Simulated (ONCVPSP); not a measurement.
## Plane-wave convergence, ONCV potential for lanthanum (La)

- Element: lanthanum
- Generator: ONCVPSP 4.0.1
- Type: optimised norm-conserving Vanderbilt (ONCV)
- Functional: PBE
- Relativity: scalar-relativistic
- Frozen core: [Kr] 4d10
- Valence charge: 11
- Reference configuration: 5s2 5p6 5d1 6s1.5 6p0.5
- Partial waves: 5s+6s: rc 2.40 bohr, ncon 4, nbas 8, qcut 5.8 1/bohr, 3 projectors, debl 2.3 Ha; 5p+6p: rc 2.95 bohr, ncon 4, nbas 8, qcut 4.2 1/bohr, 2 projectors; 5d: rc 3.00 bohr, ncon 3, nbas 8, qcut 5.9 1/bohr, 3 projectors, debl 1.6 Ha; f scattering state at 0.41 Ha: rc 3.25 bohr, ncon 3, nbas 6, qcut 3.9 1/bohr, 2 projectors, debl 0.5 Ha
- Local potential: polynomial inside 2.25 bohr (lpopt 5, dvloc0 0 Ha)
- Core correction: none

In the f channel the program set the typed energies aside and used -0.180, 0.320 Ha.

For each optimised wave give the share of its norm inside rc, the residual kinetic energy above qcut (Ha) and the cutoffs (Ha) for errors of 10, 1, 0.1 and 0.01 mHa per electron.

```json
{"wave": "5s", "norm inside rc": "0.937", "residual KE": "1.1e-07", "10 mHa": "7.9", "1 mHa": "10.5", "0.1 mHa": "12.6", "0.01 mHa": "14.1"}
{"wave": "6s", "norm inside rc": "0.062", "residual KE": "1.6e-07", "10 mHa": "6.1", "1 mHa": "9.5", "0.1 mHa": "12.1", "0.01 mHa": "13.9"}
{"wave": "s projector 3", "norm inside rc": "0.143", "residual KE": "6.1e-06", "10 mHa": "9.8", "1 mHa": "12.7", "0.1 mHa": "14.8", "0.01 mHa": "16.9"}
{"wave": "5p", "norm inside rc": "0.951", "residual KE": "6.5e-08", "10 mHa": "3.9", "1 mHa": "5.2", "0.1 mHa": "6.3", "0.01 mHa": "7.1"}
{"wave": "6p", "norm inside rc": "0.047", "residual KE": "9.4e-07", "10 mHa": "2.6", "1 mHa": "4.0", "0.1 mHa": "5.1", "0.01 mHa": "6.0"}
{"wave": "5d", "norm inside rc": "0.601", "residual KE": "8.2e-10", "10 mHa": "4.3", "1 mHa": "6.1", "0.1 mHa": "7.7", "0.01 mHa": "9.1"}
{"wave": "d projector 2", "norm inside rc": "0.248", "residual KE": "2.2e-09", "10 mHa": "5.6", "1 mHa": "7.4", "0.1 mHa": "9.1", "0.01 mHa": "11.8"}
{"wave": "d projector 3", "norm inside rc": "0.218", "residual KE": "2.6e-06", "10 mHa": "6.7", "1 mHa": "8.3", "0.1 mHa": "14.3", "0.01 mHa": "16.6"}
{"wave": "f projector 1", "norm inside rc": "0.984", "residual KE": "5.0e-03", "10 mHa": "7.3", "1 mHa": "15.4", "0.1 mHa": "32.4", "0.01 mHa": "75.3"}
{"wave": "f projector 2", "norm inside rc": "0.194", "residual KE": "1.4e-02", "10 mHa": "7.9", "1 mHa": "18.6", "0.1 mHa": "27.2", "0.01 mHa": "52.8"}
```

The occupied waves need 11 Ha and 13 Ha for 1 and 0.1 mHa. 1 of 4 tests not solved or not reliable.

Timing: the ONCVPSP run behind this needed 4.5 s of wall time on one thread (processor not recorded).
